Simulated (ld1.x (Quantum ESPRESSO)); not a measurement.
Configuration tests for ruthenium (Ru) (TM)

Ru, norm-conserving Troullier–Martins (Kleinman–Bylander form), made with ld1.x (Quantum ESPRESSO) 7.5 (LDA (PZ), scalar-relativistic). Core [Ar] 3d10 4s2, reference 4p6 4d6 5s2 5p0. Waves: 4p (bound): rc 1.90 bohr; 4d (bound): rc 1.25 bohr; 5s (bound): rc 2.50 bohr. Local part: the s channel. Core correction: a·sin(br)/r model core, default radius (core density twice the valence density).

Energies are relative to the spin-unpolarised reference configuration 4p6 4d6 5s2 5p0; without spin polarisation the order of configurations can differ from experiment. Spin-polarised rows fill each open shell by Hund’s rule, majority spin first.

```csv
valence configuration,charge,ΔE all-electron (eV),error AE − PS (meV)
4p6 4d7 5s1 5p0,0,-1.614,-86
4p6 4d7 5s0 5p0,+1,5.999,-145
4p6 4d6 5s0 5p0,+2,24.437,-38
4p6 4d7 5s0 5p1,0,1.971,-589
4p5 4d7 5s1 5p0,+1,50.900,-93
4p6 4d7.5 5s0.5 5p0,0,-1.895,-178
4p6 4d7 5s0.5 5p0,+0.5,1.402,-112
4p6 4d6 5s2 5p0 (spin-polarised),0,-2.294,+57
4p6 4d7 5s1 5p0 (spin-polarised),0,-3.263,-48
```

Levels in the configuration 4p6 4d7 5s0 5p1:

```csv
level,all-electron (eV),pseudo (eV)
4p,-48.126,-48.355
4d,-6.930,-7.346
5p,-1.887,-1.717
```

Run time: the run behind this took 2.1 s on one thread (processor not recorded).
